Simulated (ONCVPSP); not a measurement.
## Logarithmic derivatives: Ca, ONCV

```
Element                 : calcium
Generator               : ONCVPSP 4.0.1
Type                    : optimised norm-conserving Vanderbilt (ONCV)
Functional              : LDA (Perdew-Zunger)
Relativity              : scalar-relativistic
Frozen core             : [Ar]
Valence charge          : 2
Reference configuration : 4s2
Partial waves           : 4s: rc 3.40 bohr, ncon 4, nbas 8, qcut 1.6 1/bohr, 2 projectors, debl 1.4 Ha; p scattering state at 0.09 Ha: rc 2.60 bohr, ncon 5, nbas 8, qcut 2.5 1/bohr, local; d scattering state at 0.2 Ha: rc 2.65 bohr, ncon 4, nbas 9, qcut 3.6 1/bohr, 2 projectors, debl 1.4 Ha; f scattering state at 0.03 Ha: rc 2.90 bohr, ncon 3, nbas 7, qcut 3.5 1/bohr, 1 projector
Local potential         : the p channel
Core correction         : polynomial model core, fcfact 0.65
```

In the d channel the program set the typed energies aside and used -0.078, 1.322 Ha.

The phase is arctan(r·R′/R) of the radial function R(r), unwrapped; energies in Ha, scanned from -2 to 5 Ha. A pole is an energy at which the radial function vanishes at the test radius. The pseudo phase is shifted by a multiple of π to meet the all-electron one at the reference energy, and phase errors are pseudo minus all-electron; the curves can meet again beyond the range given. Levels narrower than the energy grid can be missing from the lists of poles. Where the grid stepped over a known ghost or core level, its pole and its step of π were put in at the level’s energy.

```tsv
channel	radius (bohr)	reference energy (Ha)	poles, all-electron	poles, pseudo	unbroken range about the reference energy with phases within 0.05 rad	phase error 1 Ha above the reference energy (rad)
s	3.44	-0.14	-1.71, 0.45, 2.85	-1.03, 0.45, 2.49, 3.90	-1.0 to 2.5	-0.001
p	2.65	0.09	-0.96, 1.89	0.77, 4.17	-0.2 to 0.2	-0.588
d	2.69	-0.08	0.14, 2.35	0.14, 2.51	below 0.7	+0.043
f	2.95	0.03	1.71, 4.35	1.87	below 1.9	+0.025
```

Note: ghosts flagged at negative energy: s at -27.9 eV; GHOST(+) flagged for s at 303.4 eV. A true bound ghost makes a file unfit for plane-wave use.

Phases in the f channel:

```tsv
E (Ha)	all-electron	pseudo
-1.98	1.387	1.387
-1.80	1.379	1.379
-1.62	1.369	1.369
-1.44	1.358	1.358
-1.26	1.344	1.345
-1.08	1.329	1.329
-0.90	1.310	1.310
-0.72	1.286	1.286
-0.54	1.256	1.256
-0.36	1.216	1.216
-0.18	1.159	1.159
0.00	1.073	1.073
0.18	0.929	0.930
0.36	0.655	0.657
0.54	0.096	0.110
0.72	-0.627	-0.600
0.90	-1.060	-1.035
1.08	-1.275	-1.251
1.26	-1.398	-1.372
1.44	-1.480	-1.451
1.62	-1.543	-1.508
1.80	-1.599	-1.554
1.98	-1.657	-1.595
2.16	-1.727	-1.635
2.34	-1.835	-1.677
2.52	-2.063	-1.728
2.70	-2.800	-1.798
2.88	-3.960	-1.911
3.06	-4.339	-2.147
3.24	-4.480	-2.805
3.42	-4.554	-3.830
3.60	-4.602	-4.258
3.78	-4.636	-4.426
3.96	-4.664	-4.514
4.14	-4.688	-4.568
4.32	-4.709	-4.607
4.50	-4.730	-4.636
4.68	-4.751	-4.660
4.86	-4.775	-4.681
```

The ONCVPSP run behind this needed 4.8 s (wall time) on one thread (processor not recorded).
